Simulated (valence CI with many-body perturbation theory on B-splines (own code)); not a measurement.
## Og⁷⁷⁺: calculated level list

Level of theory: relativistic CI+MBPT: five valence electrons over a frozen Dirac-Fock core [Kr], radial functions for each j: 7 s, 7 p, 8 d, 6 f, 4 g, 1 h, with the one-electron correlation potential Σ1, the two-electron term Σ2, the three-electron term Σ3, Breit, model QED; selected CI, second order for the rest, scaled by the run's own slope (own B-spline code, finite nucleus).

No measured spectrum was set against this ion. As an estimate, large intervals hold to a few tenths of a per cent, small ones and those within an open d or f shell to about a per cent. The list stops below the first excitations out of the core. Only levels of the ground parity were solved; by the run's estimate the other parity begins above the list, which can be wrong where configurations are misplaced. The start configuration was taken from a lighter ion of the sequence.

Levels 1 to 10 of 10, with energies above the lowest level, (4d3/2^4 4d5/2) J=5/2. "Leading %" is the weight of the configuration and term that name the level; weights of strongly mixed levels are sums over their largest components and can fall short, so below about 35 % the name and the second component can differ from the true leading terms, or belong to a minority configuration. In the jj column 3d3/2^4 stands for four electrons in 3d with j = 3/2. Lifetimes count E1, E2, E3, M1 and M2 decay at the calculated energies, and are blank where another channel may lead or the interval is too uncertain; long ones can be off by a factor of two.

```csv
No.,Configuration,Term,J,E (cm⁻¹),Leading %,Lifetime,Second component,g,Leading jj
1,4d⁵,²D,5/2,0,29,,21 % 4d⁵ ²F,1.204,4d3/2^4 4d5/2 (100 %)
2,4d⁵,⁴P,5/2,1560000,27,9.71 ns,26 % 4d⁵ ⁶S,1.301,4d3/2^3 4d5/2^2 (99 %)
3,4d⁵,⁴G,7/2,1625300,28,23.0 ns,26 % 4d⁵ ²F,1.166,4d3/2^3 4d5/2^2 (100 %)
4,4d⁵,²H,11/2,1636400,48,,26 % 4d⁵ ⁴G,1.080,4d3/2^3 4d5/2^2 (100 %)
5,4d⁵,⁴D,3/2,1638500,36,11.7 ns,24 % 4d⁵ ⁴P,1.088,4d3/2^3 4d5/2^2 (100 %)
6,4d⁵,²G,9/2,1670800,39,7.84 μs,22 % 4d⁵ ⁴F,1.120,4d3/2^3 4d5/2^2 (100 %)
7,4d⁵,²D,5/2,1696700,44,894 ns,23 % 4d⁵ ²F,1.111,4d3/2^3 4d5/2^2 (99 %)
8,4d⁵,²G,7/2,1719100,40,582 ns,39 % 4d⁵ ²F,1.045,4d3/2^3 4d5/2^2 (100 %)
9,4d⁵,²S,1/2,1731700,39,2.67 μs,28 % 4d⁵ ⁴P,1.651,4d3/2^3 4d5/2^2 (99 %)
10,4d⁵,²D,3/2,1840800,69,247 ns,14 % 4d⁵ ⁴F,0.813,4d3/2^3 4d5/2^2 (99 %)
```

The ionisation energy to 4d⁴ ³P0 of the next ion comes out as 6181.7 eV. All 10 levels together are meant to be complete up to 2232800 cm⁻¹.

Timing: the run behind this needed 1.7 min (wall time) on one thread of Arm Neoverse N1. The host was shared, so the time is rough.
